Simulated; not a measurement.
Reactions of `[OH][Ga]([Cl])[O][SiH3]`.

Computed with an electronic-structure code on PBE0-D4/def2-TZVP structures; ΔE is electronic, products minus reactants. CCSD(T)/CBS is the MP2 limit (def2-TZVPP, def2-QZVPP) plus CCSD(T) − MP2 in def2-TZVPP, frozen cores. This one scheme is used for every species. Functionals use def2-TZVPP. B3LYP here is the variant with VWN-RPA as its local correlation; programs differ in this. def2 core potentials past Kr. For Br, Ga, In outer-core shells are correlated without core-valence functions, which leaves a few kJ/mol of doubt a bond. Scalar relativity is left out up to krypton. Each species was taken in one conformer, which may not be the lowest. Close contacts that the SMILES don't draw, and that count in the energies: S···Si 2.68 Å in `C[SiH]1CSS1`; S···Si 2.66 Å in `[SiH3][SiH]1CSS1`.

```
                                                                                                             reaction  CCSD(T)/CBS(def2) (kJ/mol)
                         `[OH][Ga]([Cl])[O][SiH3]` + `O[Si](O)(Cl)Cl` → `O[Si](Cl)(Cl)O[SiH3]` + `[OH][Ga]([OH])[Cl]`                          -8
                                                     `[OH][Ga]([Cl])[O][SiH3]` + H–F → `[OH][Ga]([F])[O][SiH3]` + HCl                           ?
                                      `[OH][Ga]([Cl])[O][SiH3]` + `COB(O)Br` → `[OH][Ga]([Br])[O][SiH3]` + `COB(O)Cl`                         -19
                                  `[OH][Ga]([Cl])[O][SiH3]` + `[SiH3]OBCl` → `[OH][Ga]([Cl])[Cl]` + `[SiH3]OBO[SiH3]`                         -84
                                              `[OH][Ga]([Cl])[O][SiH3]` + `CNC` → `C[N](C)[Ga]([OH])[Cl]` + `O[SiH3]`                          21
                             `[OH][Ga]([Cl])[O][SiH3]` + `[SiH3][GaH2]` → `[SiH3][SiH2][GaH2]` + `[OH][Ga]([OH])[Cl]`                           ?
`[OH][Ga]([Cl])[O][SiH3]` + `[F][In]([O][SiH3])[O][SiH3]` → `[OH][Ga]([F])[Cl]` + `[SiH3][O][In]([O][SiH3])[O][SiH3]`                           1
                                `[OH][Ga]([Cl])[O][SiH3]` + `C[SiH]1CSS1` → `[SiH3][SiH]1CSS1` + `C[O][Ga]([OH])[Cl]`                           ?
                      `[OH][Ga]([Cl])[O][SiH3]` + `C[N](C)[GaH][Br]` → `C[N](C)[Ga]([OH])[Cl]` + `[SiH3][O][GaH][Br]`                          -2
```

Problem. Fill in the missing values. (An estimate is asked.)

Solution. The calculation gave: `[OH][Ga]([Cl])[O][SiH3]` + H–F → `[OH][Ga]([F])[O][SiH3]` + HCl: +39.2 kJ/mol; `[OH][Ga]([Cl])[O][SiH3]` + `[SiH3][GaH2]` → `[SiH3][SiH2][GaH2]` + `[OH][Ga]([OH])[Cl]`: +86.1 kJ/mol; `[OH][Ga]([Cl])[O][SiH3]` + `C[SiH]1CSS1` → `[SiH3][SiH]1CSS1` + `C[O][Ga]([OH])[Cl]`: +207.5 kJ/mol.

Largest T1 diagnostic: 0.016, for `[F][In]([O][SiH3])[O][SiH3]`.

Wall times of runs on species here (2 to 16 atoms): PBE0-D4/def2-TZVPP single point (26 runs), 0.15 to 13 s each on 2 to 4 threads, plus one NVIDIA H100 GPU for 5 of the runs; MP2/def2-QZVPP single point (22 runs), 3.9 to 34 s each on 2 to 4 threads, plus one NVIDIA H100 GPU for 8 of the runs; CCSD(T)/def2-TZVPP single point (26 runs), 0.25 s to 3.6 min each on 2 to 4 threads, plus one NVIDIA H100 GPU for 10 of the runs; PBE0-D4/def2-TZVP vibrational analysis (17 runs), 1.2 s to 3.5 min each on 2 to 4 threads, plus one NVIDIA H100 GPU for 2 of the runs. They ran on various AMD EPYC, Arm Neoverse and Intel Xeon processors (where recorded). Some hosts and some GPUs were shared, so the times are rough. The program was a development build.
